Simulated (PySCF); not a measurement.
Species: Cu(CNMe)(vinyl), C4H6CuN (singlet state).
Geometry (PBE0-D3(BJ)/def2-SVP, Å), atoms numbered from 1 in this order:
```xyz
12
C4H6CuN angstrom
Cu    -0.0461   -0.2862   -0.8729
C     -0.0505   -0.2880    0.9811
N     -0.0601   -0.2766    2.1472
C     -0.0720   -0.2602    3.5528
H     -0.3528   -1.2517    3.9365
H     -0.7996    0.4816    3.9126
H      0.9259    0.0022    3.9332
C     -0.0481   -0.2770   -2.7840
C      0.2225    0.7781   -3.5718
H     -0.2891   -1.1980   -3.3440
H      0.4796    1.7668   -3.1679
H      0.2058    0.7264   -4.6716
```

Computed at PBE0/pcSseg-1 (pcSseg-2 on Cu) (PySCF, non-relativistic), with Q(63Cu) = −0.22 b, Q(14N) = 0.02044 b: Cu1, 63Cu (I = 3/2): χzz = 73.81 MHz, η = 0.052; N3, 14N (I = 1): χzz = 0.738 MHz, η = 0.086.

**Question.** Where would the pure quadrupole (NQR) lines of 63Cu at Cu1 fall for the rigid, isolated species?

**Answer.** From ν = (|χ|/2)√(1 + η²/3): ν = 36.92 MHz (copper bonded to 2 C).

**Question.** Find the zero-field quadrupole resonance frequencies of 14N at N3.

**Answer.** From ν± = (3/4)|χ|(1 ± η/3) and ν0 = |χ|η/2: ν+ 0.569 MHz, ν− 0.537 MHz, ν0 0.032 MHz (nitrogen bonded to 2 C).

In a crystal, neighbours and librations shift these lines. The small basis limits the accuracy of the gradients. Field gradients at transition-metal nuclei can change strongly with the functional.

Run time: the PBE0/pcSseg-1 Cu:pcSseg-2 NMR shielding run behind this (12 atoms in its input) needed 68 s on one thread of Intel Xeon at 2.7 GHz, with a peak memory of 1.1 GiB. The host was shared with other jobs, which can slow a run.
